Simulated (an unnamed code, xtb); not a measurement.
C3H6O2SeSi: which of two isomers lies lower

We compare I, `CO[Si@@H]1OC=C[Se]1`, a singlet, with II, `O=C[C@@H]1O[SiH2]C[Se]1`, a singlet. Both are isolated molecules in the gas phase, relaxed with B3LYP-D3(BJ)/def2-SVP; the shapes shown needn't be the lowest conformers.

I (Å):

```yaml
atoms:
  - { symbol: C, position_ang: [-2.3169, -1.3732, 3.8936] }
  - { symbol: C, position_ang: [-1.8306, -0.2397, 0.0281] }
  - { symbol: C, position_ang: [-2.2054, -1.4676, -0.3602] }
  - { symbol: O, position_ang: [-0.9640, -1.3913, 3.4756] }
  - { symbol: O, position_ang: [-0.9461, -0.0512, 1.0454] }
  - { symbol: Se, position_ang: [-1.4368, -2.9728, 0.5640] }
  - { symbol: Si, position_ang: [-0.4289, -1.4102, 1.9187] }
  - { symbol: H, position_ang: [-2.7644, -0.3766, 3.7386] }
  - { symbol: H, position_ang: [-2.9190, -2.1179, 3.3441] }
  - { symbol: H, position_ang: [-2.3517, -1.6116, 4.9670] }
  - { symbol: H, position_ang: [1.0399, -1.4476, 2.0240] }
  - { symbol: H, position_ang: [-2.1939, 0.6848, -0.4276] }
  - { symbol: H, position_ang: [-2.9151, -1.6591, -1.1641] }
```

II (Å):

```xyz
13

C    -1.3839    0.1177    3.1000
C    -2.5325   -0.8328    2.8583
C    -1.6728   -1.2127    0.2070
O    -0.2368   -0.1829    2.8650
O    -2.1499   -2.1492    2.7915
Se   -3.1673   -0.2044    1.0217
Si   -1.3206   -2.6517    1.3985
H    -1.6758    1.1375    3.4536
H    -3.3742   -0.6779    3.5504
H    -1.9631   -3.9155    0.9481
H     0.1240   -2.8826    1.6351
H    -2.0218   -1.5633   -0.7750
H    -0.8042   -0.5528    0.0732
```

Q: Which of the two would you expect CCSD(T)/def2-SVP + ΔMP2/def2-TZVPP electronic energies to favour?

A: Structure I; the calculation gives E(II) − E(I) = +38.0 kcal/mol.

The same difference at several levels:

```csv
level,geometry,E(II) − E(I) (kcal/mol),departure from the last row (kcal/mol),"job, with rough time for the two"
B3LYP-D3(BJ)/def2-SVP,B3LYP-D3(BJ)/def2-SVP,+33.3,−4.7,"optimisation, 87 s"
HF/def2-SVP,B3LYP-D3(BJ)/def2-SVP,+38.4,+0.4,part of the CCSD(T) run
MP2/def2-SVP,B3LYP-D3(BJ)/def2-SVP,+33.8,−4.2,part of the CCSD(T) run
CCSD(T)/def2-SVP,B3LYP-D3(BJ)/def2-SVP,+33.0,−5.0,single point
CCSD(T)/def2-SVP + ΔMP2/def2-TZVPP,B3LYP-D3(BJ)/def2-SVP,+38.0,,"single point, 1.9 min"
```

As drawn, II has 1 C=O, 1 C–C, 1 C–Si, 1 C–Se, 1 Si–H in place of 1 C–O, 1 O–Si, 1 C=C, 1 Se–Si, 1 C–H.

None of the levels shown reverses the order. The largest departure from CCSD(T)/def2-SVP + ΔMP2/def2-TZVPP is that of CCSD(T)/def2-SVP, 5.0 kcal/mol. Levels run at GFN2-xTB geometries aren't shown. The last row adds to CCSD(T) the change of the MP2 difference between the two basis sets, here +5.0 kcal/mol, a large step that makes the value less sure.

With thermal terms from frequencies at re-optimised GFN2-xTB minima (ideal gas, soft modes damped towards free rotors, one conformer each, 298.15 K, 1 atm): on the last row, ΔE + ΔZPE = +36.2, ΔH = +35.5, ΔG = +37.5 kcal/mol.

The correlated steps freeze 19 core orbitals; the filled d shell of Se is correlated, in a basis made for valence electrons. Run with the unnamed code, xtb 6.7.1; the last row on 4 threads of Arm Neoverse V1 on a shared host.

Wall-clock times with 13 atoms in the input: unnamed code (10 runs), 0.28 to 46 s each. They ran on 4 threads of Arm Neoverse V1. The machines were shared, so the times are rough. The unnamed code was a development build.
